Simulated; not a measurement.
Reaction (hydrogenolysis of a C–F bond): `C[C]1(F)[NH][AlH]1` + H₂ → `C[CH]1[NH][AlH]1` + H–F

Computed with an electronic-structure code on PBE0-D4/def2-TZVP structures; ΔE is electronic, products minus reactants. CBS: MP2 limit from def2 TZ/QZ plus the TZ coupled-cluster correction, frozen cores. This one scheme is used for every species. Functionals use def2-TZVPP. B3LYP here is the variant with VWN-RPA as its local correlation; programs differ in this.

`C[C]1(F)[NH][AlH]1`:

Cartesian coordinates in Å:
```
C 0.368 -1.240 0.441
C 0.390 0.170 -0.066
F 1.651 0.700 0.283
N -0.683 1.051 0.338
Al -0.635 1.126 -1.396
H 0.492 -1.246 1.532
H -0.577 -1.725 0.197
H 1.183 -1.822 0.007
H -0.900 1.181 1.317
H -1.289 1.806 -2.653
```

H₂:

Z-matrix (Å, degrees):
```
H
H 1 0.746
```

`C[CH]1[NH][AlH]1`:

Z-matrix (Å, degrees):
```
C
C 1 1.508
H 1 1.094 2 110.9
H 1 1.099 2 111.3 3 119.3
H 1 1.094 2 112.0 3 -120.7
N 2 1.504 1 116.3 3 172.0
Al 2 1.930 1 126.3 3 102.9
H 2 1.095 1 110.9 3 -56.9
H 6 1.007 2 120.6 1 61.6
H 7 1.573 2 167.4 1 -71.5
```

H–F:

```xyz
2

F    -0.141    0.437    0.025
H     0.141   -0.437   -0.025
```

```tsv
level	ΔE (kJ/mol)
PBE-D4	-39.7
r2SCAN-D4	-37.5
B3LYP-D4	-43.6
HF/def2-TZVPP	-59.9
MP2/def2-TZVPP	-62.2
CCSD(T)/def2-TZVPP	-56.8
HF/CBS(def2)	-60.4
CCSD/CBS(def2)	-61.8
```

**Question.** What does CCSD(T)/CBS give? (An estimate is asked.)

**Answer.** The calculation gave: -58.0 kJ/mol. The listed levels differ from it by 18.3, 20.5, 14.4, -1.9, -4.2, 1.2, -2.4, -3.8 kJ/mol.

Largest T1 diagnostic among the species: 0.014.

From PBE to PBE0 (25 % exact exchange), in def2-TZVPP and without D4, ΔE moves by −10.2 kJ/mol.

CCSD(T)/CBS has its own doubt, a few kJ/mol and more with outer-core shells, so smaller differences from it don't rank the levels.

Wall-clock times of runs on species here (2 to 10 atoms): PBE-D4/def2-TZVPP single point (4 runs), 0.1 to 1.9 s each on 2 to 4 threads; PBE0-D4/def2-TZVP vibrational analysis (3 runs), 0.15 to 91 s each on 2 threads; r2SCAN-D4/def2-TZVPP single point (4 runs), 0.2 to 3.8 s each on 2 to 4 threads; CCSD(T)/def2-TZVPP single point (4 runs), 0.1 to 93 s each on 2 to 4 threads. They ran on Arm Neoverse V2 or Intel Xeon Platinum 8581C (where recorded). Some hosts were shared, so the times are rough. The program was a development build.
